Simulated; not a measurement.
Consider the ligand exchange at the Si–C bond: `F/C=C(\[SiH3])CF` + `C#CN` → `C#CN[SiH3]` + `F/C=C\CF`.

Isolated molecules relaxed with PBE0-D4/def2-TZVP; ΔE leaves out vibrations. CCSD(T)/CBS adds triple-zeta CCSD(T) − MP2 to the extrapolated MP2 energy (def2 sets, frozen cores). This one scheme is used for every species. Double bonds are as drawn, so ΔE can hold a change between cis and trans. Functionals use def2-TZVPP. Each species was taken in one conformer, which may not be the lowest.

`F/C=C(\[SiH3])CF`:

Z-matrix (Å, degrees):
```
Si
C 1 1.873
H 1 1.488 2 107.2
H 1 1.484 2 111.0 3 118.9
H 1 1.484 2 111.0 3 -118.9
C 2 1.322 1 120.4 3 179.7
C 2 1.493 1 119.3 3 -0.3
F 6 1.341 2 121.1 1 0.0
H 6 1.083 2 126.7 1 -180.0
F 7 1.381 2 112.2 1 180.0
H 7 1.096 2 110.8 1 -59.8
H 7 1.096 2 110.8 1 59.8
```

`C#CN`:

Cartesian coordinates in Å:
```
C -0.282 0.398 1.361
C -0.043 0.002 0.251
N 0.228 -0.503 -0.964
H -0.494 0.753 2.340
H -0.524 -0.429 -1.633
H 1.115 -0.222 -1.354
```

`C#CN[SiH3]`:

```xyz
9

C     0.282   -2.059   -1.125
C     0.519   -1.030   -0.550
N     0.723    0.124    0.093
Si   -0.567    1.166    0.622
H     0.085   -2.971   -1.635
H     1.686    0.370    0.266
H     0.107    2.316    1.272
H    -1.384    1.620   -0.531
H    -1.451    0.465    1.587
```

`F/C=C\CF`:

Cartesian coordinates in Å:
```
F -1.380 -1.310 0.790
C -0.069 -1.273 0.532
C 0.525 -0.214 0.014
C -0.161 1.052 -0.347
F 0.087 1.359 -1.678
H 0.427 -2.197 0.804
H 1.594 -0.279 -0.156
H 0.218 1.888 0.250
H -1.241 0.975 -0.210
```

(1) Is it downhill or uphill in electronic energy at CCSD(T)/CBS, and by how much? (Best estimate.)

(2) What do these levels give: PBE-D4, r2SCAN-D4, PBE0-D4, ωB97M-V, PBE, r2SCAN, HF/def2-TZVPP, CCSD/def2-TZVPP, MP2/def2-QZVPP, SCS-MP2/def2-QZVPP, MP2/CBS(def2), CCSD/CBS(def2)? (Estimate.)

Largest T1 diagnostic among the species: 0.012.

## Answers

(1) The calculation gave: Downhill: ΔE = -48.6 kJ/mol.

(2) The program gave: PBE-D4 -39.5, r2SCAN-D4 -43.9, PBE0-D4 -42.6, ωB97M-V -45.4, PBE -41.7, r2SCAN -44.5, HF/def2-TZVPP -63.0, CCSD/def2-TZVPP -50.3, MP2/def2-QZVPP -50.3, SCS-MP2/def2-QZVPP -53.3, MP2/CBS(def2) -50.2, CCSD/CBS(def2) -51.2 kJ/mol.

In def2-TZVPP, CCSD(T) changes the Hartree–Fock value by +15.3 kJ/mol (the triples alone add +2.6 kJ/mol) and MP2 changes it by +13.7 kJ/mol. The D4 term adds +3.5 kJ/mol with B3LYP and +1.9 kJ/mol with PBE0; it sums over pairs of atoms, weighted by their polarisabilities, and B3LYP, whose exchange is more repulsive, gets the larger term.

B3LYP here is the variant with VWN-RPA as its local correlation; programs differ in this.

Wall times of runs on species here (6 to 12 atoms): PBE-D4/def2-TZVPP single point (4 runs), 0.6 to 3.6 s each on 2 to 4 threads; r2SCAN-D4/def2-TZVPP single point (4 runs), 0.95 to 7 s each on 2 to 4 threads; wB97M-V/def2-TZVPP single point (4 runs), 1.9 to 15 s each on 2 to 4 threads; PBE0-D4/def2-TZVP relaxation (4 runs), 4.1 to 64 s each on 2 to 4 threads; PBE0-D4/def2-TZVP vibrational analysis (3 runs), 15 s to 3.1 min each on 2 threads; CCSD(T)/def2-QZVPP single point, 2.9 min on 2 threads. They ran on AMD EPYC 7B13 or Arm Neoverse V1 (where recorded). Some hosts were shared, so the times are rough. The program was a development build.
